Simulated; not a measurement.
PBE against PBE0 for Ge2H6O2 (SMILES [OH][GeH2][GeH2][OH]), multiplicity 1. Each level is taken at its own relaxed geometries (where no basis is named, def2-TZVP; DFT functionals carry a dispersion term only where D3 is named).

The structure compared is the lowest at PBE0 among those that both levels reach and that pass the checks made (modes over 15 cm⁻¹, clear bonding, no singlet with degenerate open orbitals and, where defined, T1 under 0.022 for singlets or 0.03 for open shells and <S²> within 0.1 of the pure value). Its geometry at PBE0:

```xyz
10

O      1.8798     0.5942     0.7832
Ge     1.2153    -0.8236    -0.0672
Ge    -1.0985    -0.1686    -0.4525
O     -1.0425     1.3251     0.5527
H      1.1645     1.2068     0.9925
H      1.3487    -2.0664     0.8337
H      2.0290    -1.0347    -1.3559
H     -2.1895    -1.1090     0.1019
H     -1.4689     0.2169    -1.9005
H     -1.8380     1.8595     0.5118
```
Charge 0, spin multiplicity 1.

| quantity | PBE | PBE0 | PBE − PBE0 |
|---|---|---|---|
| lost Ge–H, Ge–H, O–H; formed Ge–H, O–H, O–H (bonds: 1 Ge–Ge, 3 Ge–H, 2 Ge–O, 3 H–O) (C1) above [OH][GeH2][GeH2][OH] (C1) (kcal/mol) | 12.5 | 16.3 | -3.9 |
| mean Ge–Ge bond (Å) | 2.451 | 2.435 | +0.016 |
| mean Ge–H bond (Å) | 1.553 | 1.542 | +0.012 |
| mean O–Ge bond (Å) | 1.818 | 1.792 | +0.026 |
| mean O–H bond (Å) | 0.975 | 0.962 | +0.013 |
| highest mode (cm⁻¹) | 3737 | 3901 | -164 |
| harmonic zero-point energy (kcal/mol) | 35.83 | 37.30 | -1.47 |

Energy differences are electronic, without zero-point terms. The ab initio and DFT runs are restricted. Only some starts were tried; other isomers or loose complexes may lie lower. Modes are matched by rank, not by symmetry. 

PBE0 is itself an approximate functional, so these are differences between two approximations. Differences are taken before rounding.
Bonds are judged by distance (1.2 times the sum of covalent radii, 1.32 for bridging hydrogen, 1.5 where pieces are held stiffly; atoms across a flat four-ring of two O, N, S or halogen bridges, and doubly bridged s-block atoms, are not joined).
